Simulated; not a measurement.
These are the eigenvalues of the occupied orbitals of an atom or ion with whole-number occupations (Ry). Calculated with a radial shooting solver on a logarithmic mesh with Libxc functionals: non-relativistic Kohn-Sham, exchange-only PBE, spin-polarised, spherical densities, point nucleus.

orbital  eigenvalue
1s up     -10903.42
1s down   -10903.42
2s down   -1964.600
2s up     -1964.599
2p down   -1912.509
2p up     -1912.509
3s up     -527.1911
3s down   -527.1910
3p up     -500.6244
3p down   -500.6243
3d down   -450.9485
3d up     -450.9485
4s up     -147.4017
4s down   -147.4015
4p up     -134.3316
4p down   -134.3315
4d up     -109.7548
4d down   -109.7547
4f up     -75.11679
4f down   -75.11673
5s up     -35.23622
5s down   -35.23601
5p up     -29.54088
5p down   -29.54063
5d up     -19.19759
5d down   -19.19726
5f up      -6.01614
5f down    -6.01578
6s down    -5.18098
6s up      -5.18026
6p up      -3.34175
6p down    -3.34130
6d up      -0.56752
6d down    -0.55325
7s up      -0.26287

Which element is it, and in what charge state? The configuration may be excited. Open shells, if any, are filled with parallel spins first.

Answer. Z = 111, roentgenium, charge 0: Rg in [Rn] 5f14 6d10 7s1. The list shows which subshells hold electrons but not how many an open one holds; the 1s level, -5451.7 hartree, gives Z - s = 104.4 by -(Z - s)^2/2, which with screening narrows Z to a few neighbours, and the depths of the outer levels then fix element, charge and occupations together.

The run behind this took 0.32 s on one thread (processor not recorded).
